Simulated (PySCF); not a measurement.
BiCl2 (SMILES [Cl][Bi][Cl]), doublet, at a GFN2-xTB geometry (such geometries of metal compounds can be far from the true shape) (the spin is typed, not shown lowest) (core potentials on Bi).

PySCF was given this input:
```python
from pyscf import gto, scf, dft

mol = gto.M(
    atom='''
Bi    0.31935808   -0.02910973    0.37116121
Cl    0.59421202    0.41454246   -2.06120785
Cl   -2.15343088   -0.27241847    0.24906782
''',
    basis='def2-svp',
    ecp={'Bi': 'def2-svp'},
    spin=1,
    verbose=4,
)

mf = dft.UKS(mol)
mf.xc = 'wb97m_v'
mf.kernel()
```

Problem. What is the computed dipole moment (WB97M-V/def2-SVP in PySCF)?

Solution. 4.35 D

Problem. What is the computed total energy (WB97M-V/def2-SVP)?

Solution. -1134.6988 Eh

Problem. What HOMO energy does WB97M-V/def2-SVP give?

Solution. -8.23 eV

Problem. Estimate the Mulliken (on the basis functions themselves) charges in atom order that WB97M-V/def2-SVP returns for this input.

Solution. Bi1 0.64, Cl2 -0.32, Cl3 -0.32

These values belong to the state on which the SCF converged, which isn't shown to be the lowest.
